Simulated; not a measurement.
Consider the formal exchange of groups at a Ge–B bond: `O[B](F)[GeH2][SiH3]` + `C#C` → `C#[C][GeH2][SiH3]` + `OBF`.

Gas-phase electronic energies from the program, PBE0-D4/def2-TZVP geometries. CCSD(T)/CBS adds triple-zeta CCSD(T) − MP2 to the extrapolated MP2 energy (def2 sets, frozen cores). This one scheme is used for every species. Functionals use def2-TZVPP. For Ge outer-core shells are correlated without core-valence functions, which leaves a few kJ/mol of doubt a bond. Scalar relativity is left out up to krypton. Each species was taken in one conformer, which may not be the lowest.

```json
{"level": "ωB97M-V", "ΔE (eV)": "-0.27"}
{"level": "CCSD/def2-TZVPP", "ΔE (eV)": "-0.34"}
```

What does CCSD(T)/CBS give? (Best estimate.)

The calculation gave: -0.28 eV. The listed levels differ from it by 0.01, -0.06 eV.

Largest T1 diagnostic among the species: 0.013.

From PBE to PBE0 (25 % exact exchange), in def2-TZVPP and without D4, ΔE moves by −0.04 eV. In def2-TZVPP, CCSD(T) changes the Hartree–Fock value by +0.14 eV (the triples alone add +0.01 eV) and MP2 changes it by +0.07 eV.

CCSD(T)/CBS has its own doubt, a few kJ/mol and more with outer-core shells, so smaller differences from it don't rank the levels.

Wall times of runs on species here (4 to 11 atoms): PBE0-D4/def2-TZVPP single point (4 runs), 0.4 to 8.1 s each; CCSD(T)/def2-TZVPP single point (4 runs), 1.1 s to 6.9 min each. They ran on 2 to 4 threads of Arm Neoverse V1 or Intel Xeon at 2.5 GHz (where recorded). Some hosts were shared, so the times are rough. The program was a development build.
